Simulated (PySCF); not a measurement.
`CCC/C(F)=C(/C)Cl`, C6H10ClF

Molfile (atoms numbered from 1):
```
C6H10ClF
     RDKit          3D

 18 17  0  0  0  0  0  0  0  0999 V2000
   -1.9608    0.9222    0.1392 C   0  0  0  0  0  0  0  0  0  0  0  0
   -1.8452   -0.4510   -0.5086 C   0  0  0  0  0  0  0  0  0  0  0  0
   -0.6639   -1.2556    0.0538 C   0  0  0  0  0  0  0  0  0  0  0  0
    0.6435   -0.6292   -0.2956 C   0  0  0  0  0  0  0  0  0  0  0  0
    0.9682   -0.7719   -1.6089 F   0  0  0  0  0  0  0  0  0  0  0  0
    1.4940    0.0417    0.4756 C   0  0  0  0  0  0  0  0  0  0  0  0
    2.7846    0.6469    0.0371 C   0  0  0  0  0  0  0  0  0  0  0  0
    1.1275    0.2529    2.1556 Cl  0  0  0  0  0  0  0  0  0  0  0  0
   -1.0703    1.5153   -0.0554 H   0  0  0  0  0  0  0  0  0  0  0  0
   -2.0799    0.8281    1.2162 H   0  0  0  0  0  0  0  0  0  0  0  0
   -2.8215    1.4551   -0.2572 H   0  0  0  0  0  0  0  0  0  0  0  0
   -2.7626   -1.0164   -0.3336 H   0  0  0  0  0  0  0  0  0  0  0  0
   -1.7195   -0.3392   -1.5875 H   0  0  0  0  0  0  0  0  0  0  0  0
   -0.6832   -2.2604   -0.3757 H   0  0  0  0  0  0  0  0  0  0  0  0
   -0.7479   -1.3335    1.1371 H   0  0  0  0  0  0  0  0  0  0  0  0
    3.6130    0.2036    0.5879 H   0  0  0  0  0  0  0  0  0  0  0  0
    2.7835    1.7179    0.2350 H   0  0  0  0  0  0  0  0  0  0  0  0
    2.9318    0.4799   -1.0264 H   0  0  0  0  0  0  0  0  0  0  0  0
  1  2  1  0
  2  3  1  0
  3  4  1  0
  4  5  1  0
  4  6  2  0
  6  7  1  0
  6  8  1  0
  1  9  1  0
  1 10  1  0
  1 11  1  0
  2 12  1  0
  2 13  1  0
  3 14  1  0
  3 15  1  0
  7 16  1  0
  7 17  1  0
  7 18  1  0
M  END
```

Level of theory: PySCF, GIAO KT3/pcSseg-1 magnetisability, rotational g tensor and spin-rotation constants, non-relativistic, gas phase. Geometry: GFN2-xTB.

Task: Give the nuclear spin-rotation constants along the inertial axes (H = +C I·J) beside the isotropic shieldings.

Result: Rotational constants 2.0050, 1.2981, 0.9400 GHz. A star marks the isotopologue with that one atom substituted, in its own axes.
| atom | isotope | Caa (kHz) | Cbb (kHz) | Ccc (kHz) | mean (kHz) | σ (ppm) |
| --- | --- | --- | --- | --- | --- | --- |
| F5 | 19F | 3.046 | 1.454 | 0.718 | 1.739 | 274.9 |
| Cl8 | 35Cl | 0.604 | 0.172 | 0.264 | 0.347 | 746.4 |
| H9 | 1H | -0.071 | -0.120 | -0.058 | -0.083 | 30.5 |
| H10 | 1H | -0.201 | -0.009 | -0.085 | -0.098 | 30.9 |
| H11 | 1H | -0.050 | -0.138 | -0.059 | -0.082 | 30.7 |
| H12 | 1H | -0.049 | -0.115 | -0.068 | -0.077 | 30.1 |
| H13 | 1H | -0.173 | -0.013 | -0.080 | -0.089 | 30.0 |
| H14 | 1H | -0.170 | -0.083 | -0.024 | -0.092 | 29.3 |
| H15 | 1H | -0.179 | 0.009 | -0.079 | -0.083 | 28.8 |
| H16 | 1H | -0.010 | -0.141 | -0.068 | -0.073 | 29.9 |
| H17 | 1H | -0.199 | -0.113 | 0.000 | -0.104 | 29.9 |
| H18 | 1H | -0.177 | 0.027 | -0.096 | -0.082 | 29.0 |
| C1 | 13C* | 0.301 | 0.177 | 0.130 | 0.203 | 169.3 |
| C2 | 13C* | 0.316 | 0.207 | 0.148 | 0.224 | 158.2 |
| C3 | 13C* | 0.353 | 0.227 | 0.153 | 0.244 | 149.9 |
| C4 | 13C* | 0.639 | 0.592 | 0.278 | 0.503 | 27.8 |
| C6 | 13C* | 0.532 | 0.520 | 0.217 | 0.423 | 65.9 |
| C7 | 13C* | 0.311 | 0.192 | 0.136 | 0.213 | 163.8 |

For the geometry as given, no vibrational averaging.

Task: How do the rotational constants and the g tensor change when H9, H10, H11, H12, H13, H14, H15, H16, H17, H18 are replaced by deuterium?

Result: Constants 1.7904, 1.1018, 0.8343 GHz; g -0.0124, -0.0046, -0.0036, against -0.0135, -0.0057, -0.0041 before.

The PySCF run behind this (18 atoms in its input) took 40 s on one thread of Intel Xeon 6975P-C, with a peak memory of 0.72 GiB. The host was shared with other jobs, which can slow a run.
